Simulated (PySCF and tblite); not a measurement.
Results of a calculation; reference values are marked as such.
System: C₄H₆BClSi, numbered as in [Cl:1][BH:2][C:3]1=[CH:4][SiH2:5][CH:6]=[CH:7]1.

Motion: rotation about the B2–C3 bond (torsion Cl1–B2–C3–C4 from 0° to 180°, rising). GFN2-xTB gives an electronic barrier of 3.3 kcal/mol and a reaction energy of 0.1 kcal/mol.

Task: What does PBE0/pcSseg-1 + D3(BJ) give on GFN2-xTB geometries?

Result: A barrier of 5.7 kcal/mol, 2.3 above the tight-binding barrier (from unrounded values), a reaction energy of -1.2 kcal/mol and, with GFN2-xTB thermal terms, ΔG‡(298 K) = 5.8 kcal/mol and k = 7.6×10⁸ s⁻¹ (2 equivalent paths).

Programs: tblite and PySCF.

Time and hardware: the calculation behind this (13 atoms in its input) took 50 s of wall time on one thread of Arm Neoverse V2, with a peak memory of 0.76 GiB. The host was shared with other jobs, which can slow a run.
